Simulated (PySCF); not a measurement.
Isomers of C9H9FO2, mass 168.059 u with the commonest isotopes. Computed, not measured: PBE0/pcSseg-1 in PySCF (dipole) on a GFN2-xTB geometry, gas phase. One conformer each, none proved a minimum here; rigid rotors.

Problem. Order these by rotational constant B, largest first.
A. `[CH3:1][O:2][c:3]1[cH:4][cH:5][cH:6][c:7]2[c:8]1[C@H:9]([F:10])[CH2:11][O:12]2` with C1–O2–C3–C4 -2°
B. `[CH3:1][O:2][c:3]1[cH:4][c:5]([C:6](=[O:7])[F:8])[cH:9][cH:10][c:11]1[CH3:12]` with C1–O2–C3–C4 0°, C4–C5–C6–O7 0°
C. `[CH3:1][CH2:2][O:3][C:4](=[O:5])[c:6]1[cH:7][cH:8][c:9]([F:10])[cH:11][cH:12]1` with C1–C2–O3–C4 180°, C2–O3–C4–O5 0°, O3–C4–C6–C7 180°
D. `[CH3:1][CH2:2][O:3][C:4](=[O:5])[c:6]1[cH:7][cH:8][cH:9][c:10]([F:11])[cH:12]1` with C1–C2–O3–C4 180°, C2–O3–C4–O5 0°, O3–C4–C6–C7 180°

Solution. A (914.4 MHz), B (634.9 MHz), D (532.1 MHz), C (435.1 MHz).

Problem. Order these by dipole moment, largest first.
A. `[CH3:1][CH2:2][O:3][C:4](=[O:5])[c:6]1[cH:7][cH:8][c:9]([F:10])[cH:11][cH:12]1` with C1–C2–O3–C4 180°, C2–O3–C4–O5 0°, O3–C4–C6–C7 180°
B. `[CH3:1][O:2][c:3]1[cH:4][c:5]([C:6](=[O:7])[F:8])[cH:9][cH:10][c:11]1[CH3:12]` with C1–O2–C3–C4 0°, C4–C5–C6–O7 0°
C. `[CH3:1][CH2:2][O:3][C:4](=[O:5])[c:6]1[cH:7][cH:8][cH:9][c:10]([F:11])[cH:12]1` with C1–C2–O3–C4 180°, C2–O3–C4–O5 0°, O3–C4–C6–C7 180°
D. `[CH3:1][O:2][c:3]1[cH:4][cH:5][cH:6][c:7]2[c:8]1[C@H:9]([F:10])[CH2:11][O:12]2` with C1–O2–C3–C4 -2°

Solution. B (4.10 D), D (2.30 D), A (2.14 D), C (0.70 D).

Problem. Order these by rotational constant C, smallest first.
A. `[CH3:1][O:2][c:3]1[cH:4][c:5]([C:6](=[O:7])[F:8])[cH:9][cH:10][c:11]1[CH3:12]` with C1–O2–C3–C4 0°, C4–C5–C6–O7 0°
B. `[CH3:1][CH2:2][O:3][C:4](=[O:5])[c:6]1[cH:7][cH:8][c:9]([F:10])[cH:11][cH:12]1` with C1–C2–O3–C4 180°, C2–O3–C4–O5 0°, O3–C4–C6–C7 180°
C. `[CH3:1][CH2:2][O:3][C:4](=[O:5])[c:6]1[cH:7][cH:8][cH:9][c:10]([F:11])[cH:12]1` with C1–C2–O3–C4 180°, C2–O3–C4–O5 0°, O3–C4–C6–C7 180°
D. `[CH3:1][O:2][c:3]1[cH:4][cH:5][cH:6][c:7]2[c:8]1[C@H:9]([F:10])[CH2:11][O:12]2` with C1–O2–C3–C4 -2°

Solution. B (374.7 MHz), C (408.8 MHz), A (455.0 MHz), D (571.4 MHz).

| SMILES | point group | Ia (u·Å²) | Ib (u·Å²) | Ic (u·Å²) | κ | μa (D) | μb (D) | μc (D) |
| --- | --- | --- | --- | --- | --- | --- | --- | --- |
| COc1cc(C(=O)F)ccc1C | Cs | 321.02 | 796.03 | 1110.74 | -0.68 | 4.06 | 0.55 | 0.00 |
| COc1cccc2c1[C@H](F)CO2 | C1 | 376.78 | 552.66 | 884.42 | -0.11 | 1.88 | 0.30 | 1.29 |
| CCOC(=O)c1ccc(F)cc1 | Cs | 193.73 | 1161.40 | 1348.82 | -0.95 | 1.28 | 1.71 | 0.00 |
| CCOC(=O)c1cccc(F)c1 | Cs | 292.79 | 949.81 | 1236.29 | -0.81 | 0.36 | 0.60 | 0.00 |

Time and hardware: 4 timed runs behind this (PBE0/pcSseg-1 NMR shielding; inputs of 21 atoms) took 64 s to 2.7 min of wall time each, on one thread (processor not recorded).
